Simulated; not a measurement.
A nudged elastic band was laid between two geometries of BH$_{5}$OSi$_{2}$ (9 atoms, charge 0, multiplicity 1).

Method: RKS B3LYP-D4/def2-SVP.

```yaml
movable_images: 5
climbing_image: yes
spring: 5.0 eV/Å²
optimiser: quadratic models (default)
start_path: through a guess of the saddle point
force_threshold: 0.05 eV/Å
iteration_limit: 60
end_points: relaxed
```

First end point:

```xyz
9
Properties=species:S:1:pos:R:3
O -0.276 1.919 -1.744
B -0.464 1.140 -0.653
Si 0.688 -0.450 -0.333
Si 0.277 -1.637 1.416
H -0.893 2.663 -1.799
H -1.336 1.390 0.153
H 1.795 -0.893 -1.223
H 1.018 -2.860 1.820
H -0.809 -1.272 2.363
```

Last end point:

```xyz
9
Properties=species:S:1:pos:R:3
O -0.087 2.224 -0.814
B -0.297 0.882 -0.870
Si 1.384 -0.285 -0.829
Si 0.568 -1.140 1.092
H -0.902 2.743 -0.850
H -1.432 0.458 -0.985
H 0.263 -1.771 -0.347
H 1.257 -2.225 1.851
H -0.753 -0.885 1.751
```

**Question.** Which bonds break or form, and what moves?

**Answer.** Bonds broken: Si3–H7. Bonds formed: Si4–H7.

**Question.** Give the energies along the band, and the barrier.

**Answer.** The run converged. The highest image is number 3 of 0 to 6, 91.6 kJ/mol above the first end and 42.2 kJ/mol above the last; the last end lies 49.3 kJ/mol above the first. A vibrational analysis at the climbing image gives 2 clearly imaginary modes (648i, 103i cm⁻¹): a point of higher order, so a lower path passes nearby. The orbitals stay closed-shell, which can raise the energy where a bond breaks towards radicals; this wasn't checked here.

| image | path coordinate (Å) | energy (kJ/mol) | Si3–H7 (Å) | Si4–H7 (Å) |
| --- | --- | --- | --- | --- |
| 0 | 0.00 | 0.0 | 1.49 | 3.13 |
| 1 | 0.64 | 11.9 | 1.49 | 3.00 |
| 2 | 1.29 | 58.5 | 1.50 | 2.59 |
| 3 | 1.93 | 91.6 | 1.58 | 2.09 |
| 4 | 2.66 | 64.3 | 1.79 | 1.65 |
| 5 | 3.38 | 53.5 | 1.87 | 1.61 |
| 6 | 4.10 | 49.3 | 1.92 | 1.60 |

**Question.** What is the geometry of the highest image?

**Answer.** 
```xyz
9
Properties=species:S:1:pos:R:3
O -0.218 2.090 -1.489
B -0.344 1.035 -0.649
Si 1.398 -0.059 -0.367
Si 0.469 -1.281 1.255
H -1.033 2.602 -1.582
H -1.424 0.862 -0.111
H 0.915 -1.506 -0.772
H 0.994 -2.640 1.602
H -0.758 -1.103 2.113
```

The band took 11 iterations and roughly 70 core-seconds.

Run time: 39 s on 2 threads of AMD EPYC 9R45 96-Core Processor (Zen 5), with other jobs on the host, peak memory 0.19 GiB.
